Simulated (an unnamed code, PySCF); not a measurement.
Stretching the Ge1–H2 bond in GeH4 (SMILES [GeH4]) (multiplicity 1 held, fragments rigid). Energies count from the point at 1.536 Å.
Geometry at that point (charge 0, multiplicity 1):
| atom | x (Å) | y (Å) | z (Å) |
|---|---|---|---|
| Ge | 0.0000 | 0.0000 | 0.0000 |
| H | -0.6159 | -0.8821 | -1.0960 |
| H | 0.5733 | -0.8907 | 1.1121 |
| H | -1.0824 | 0.9183 | 0.5865 |
| H | 1.1249 | 0.8545 | -0.6025 |

```
level                                  energy at R = 4.915 Å (kcal/mol)  cost
-------------------------------------  --------------------------------  ----
R-HF/3-21G                                                       173.90     -
U-HF/LANL2DZ                                                      66.94     -
R-HF/cc-pVTZ                                                     165.35     -
U-HF/cc-pVTZ                                                      69.07     -
U-PBE/cc-pVTZ                                                     85.94     -
R-r2SCAN/cc-pVTZ                                                 123.04    ×2
R-B3LYP/LANL2DZ                                                  129.05     -
U-B3LYP/LANL2DZ                                                   87.85     -
R-wB97X-V/cc-pVTZ                                                154.45    ×2
U-wB97X-V/cc-pVTZ                                                 90.59     -
R-MP2/cc-pVTZ                                                    120.88     -
U-MP2/cc-pVTZ                                                     85.46     -
U-SCS-MP2/cc-pVTZ                                                 88.33     -
R-CCSD/cc-pVTZ                                                    97.38     -
R-CCSD(T)/cc-pVTZ                                                 78.82    ×3
U-CCSD(T)/cc-pVTZ                                                 88.13     -
SC-NEVPT2 on CASSCF(2,2)/cc-pVTZ                                  85.06     -
FIC-NEVPT4(SD) on CASSCF(2,2)/cc-pVTZ                             87.75     -
FIC-MRCISD on CASSCF(2,2)/cc-pVTZ                                 87.58     -
FIC-MRCISD+Q on CASSCF(2,2)/cc-pVTZ                               88.29     -
```

The rows run from 66.94 (U-HF/LANL2DZ) to 173.90 kcal/mol (R-HF/3-21G). In cc-pVTZ the value moves R-HF 165.35, R-MP2 120.88, R-CCSD 97.38, R-CCSD(T) 78.82, a shift of -86.53 from R-HF to R-CCSD(T). At this distance restricted coupled cluster breaks down: R-CCSD ends too high and R-CCSD(T) too low beside U-CCSD(T) (88.13) and FIC-MRCISD+Q (88.29), which is a failure of the method on a closed-shell reference and not the bond's true energy.

Restricted levels (R-, RO-) in cc, def2 and unpolarised 6-31G sets keep to the state of the molecule at rest. U- levels take the lowest unrestricted solution at each point, which mixes spins at long bonds. Active spaces are followed from a long bond inwards. Levels need not reach the same state.

Correlated levels freeze the cores. Filled d and f shells under p-block atoms count as core. Rows in 3-21G, LANL2DZ carry no dispersion term and start afresh at each structure; the Pople sets are all-electron and without relativity. LANL2DZ brings its own core potentials from Na on.

Doubts at one or more of the structures used: a restricted determinant that unrestricted orbitals would lower (R-HF/3-21G, R-HF/cc-pVTZ, R-r2SCAN/cc-pVTZ, R-wB97X-V/cc-pVTZ, R-MP2/cc-pVTZ, R-CCSD/cc-pVTZ, R-CCSD(T)/cc-pVTZ); a spin-contaminated determinant (U-HF/LANL2DZ, U-HF/cc-pVTZ, U-PBE/cc-pVTZ, U-B3LYP/LANL2DZ, U-wB97X-V/cc-pVTZ, U-MP2/cc-pVTZ, U-SCS-MP2/cc-pVTZ, U-CCSD(T)/cc-pVTZ); other coupled-cluster roots lie near (R-CCSD/cc-pVTZ, R-CCSD(T)/cc-pVTZ); T1 above 0.05 (R-CCSD/cc-pVTZ, R-CCSD(T)/cc-pVTZ).

The values were computed with the unnamed code (Gaussian orbitals); PySCF for 3-21G rows, LANL2DZ rows. Values without a source in brackets are computed.

Costs are rough ratios of core time to R-PBE/cc-pVTZ (about 2.3 s over the structures, on one shared machine); a dash marks a level with no comparable run of its own.

The unnamed code is an electronic-structure program.
